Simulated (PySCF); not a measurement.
C₆H₁₃O, SMILES C[C](C)CC(C)O, multiplicity 2.

Geometry optimised at B3LYP-D3(BJ)/def2-SVP. The isomer is the one that the SMILES or the coordinates give; other isomers of the formula were not compared. The values are those of a single conformer.

Level of theory: PBE/def2-TZVP (PySCF).

Isolated molecule, no solvent.

Computed frontier levels, dipole moment:
The α spin, highest occupied and lowest empty level is -3.59 and 0.02 eV and the β spin, highest occupied and lowest empty level is -6.10 and -1.77 eV. The dipole moment is 1.39 D and the quadrupole, principal values (traceless, Buckingham form, about the centre of nuclear charge) is -4.72, -1.01, 5.74 D·Å. The ⟨S²⟩ comes out as 0.754 (pure state 0.75).
